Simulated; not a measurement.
Start from `C[BH][Ga]([CH3])[F]` and change one atom or group to get `[CH3][Ga]([F])[SiH3]`.

PBE0-D4/def2-TZVP geometries, multiplicity 1. Each molecule was computed in one conformer, which needn't be the lowest.

Scalar relativity is left out up to krypton.

```
                                          property  `C[BH][Ga]([CH3])[F]`
                HOMO energy (PBE0/def2-TZVPP) / eV                  -7.24
size of the dipole moment (ωB97M-V/def2-TZVPP) / D                   3.18
               HOMO energy (B3LYP/def2-TZVPP) / eV                  -7.05
             HOMO–LUMO gap (B3LYP/def2-TZVPP) / eV                   4.93
                LUMO energy (PBE0/def2-TZVPP) / eV                  -1.91
             LUMO energy (ωB97M-V/def2-TZVPP) / eV                   0.03
```

Question: Give the same properties after the change, and the shifts. (Estimate.)

Answer: Computed: 
| property | `[CH3][Ga]([F])[SiH3]` | shift |
| --- | --- | --- |
| HOMO energy (PBE0/def2-TZVPP) / eV | -7.69 | -0.45 |
| size of the dipole moment (ωB97M-V/def2-TZVPP) / D | 2.46 | -0.72 |
| HOMO energy (B3LYP/def2-TZVPP) / eV | -7.47 | -0.42 |
| HOMO–LUMO gap (B3LYP/def2-TZVPP) / eV | 5.70 | 0.77 |
| LUMO energy (PBE0/def2-TZVPP) / eV | -1.53 | 0.38 |
| LUMO energy (ωB97M-V/def2-TZVPP) / eV | 0.20 | 0.17 |

With PBE0 the HOMO falls by 0.45 eV and the LUMO rises by 0.38 eV, so the gap widens by about 0.83 eV. PBE moves the HOMO by -0.50 eV and ωB97M-V by -0.36 eV. Dipoles are sizes alone; their direction can turn.

B3LYP here is the variant with VWN-RPA as its local correlation; programs differ in this.

Positive LUMOs are unbound, so they and the gaps depend on the basis.

Wall times of runs on species here (10 to 12 atoms): PBE0-D4/def2-TZVPP single point (2 runs), 3.2 to 4.1 s each; B97M-V/def2-TZVPP single point, 9.5 s; wB97M-V/def2-TZVPP single point (2 runs), 12 to 16 s each; PBE0-D4/def2-TZVP relaxation (2 runs), 19 to 92 s each; PBE0-D4/def2-TZVP vibrational analysis, 2.2 min. They ran on 4 threads of Arm Neoverse V1 (where recorded). Some hosts were shared, and the program was a development build.
